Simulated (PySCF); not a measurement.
# Finite-field polarisability of Si- (silicon, charge -1)

[Ne] 3s2 3p3, high-spin 4S determinant. Computed with PySCF 2.14 in dyall-av2z, with no relativity, point nucleus. Frozen: [Ne]. Energy changes in a uniform field (μhartree):

| axis | F (au) | HF | MP2 | CCSD | CCSD(T) |
| --- | --- | --- | --- | --- | --- |
| x | 0.0015 | -103.357 | -101.501 | -103.427 | -104.484 |
| x | 0.003 | -414.128 | -406.502 | -414.283 | -418.491 |

Q: Derive α along x at CCSD(T) from the two fields.

A: With ΔE = −αF²/2 − γF⁴/24, α = −(16 ΔE(F) − ΔE(2F))/(6F²) = 92.83 bohr³.

Q: And the mean polarisability at each level?

A: HF 91.82, MP2 90.19, CCSD 91.89, CCSD(T) 92.83 bohr³.

The polarisability of an anion needs two sets of diffuse s and p functions; this basis lacks them, so these values show the method and not the converged property.

A double-zeta set is small for polarisabilities.
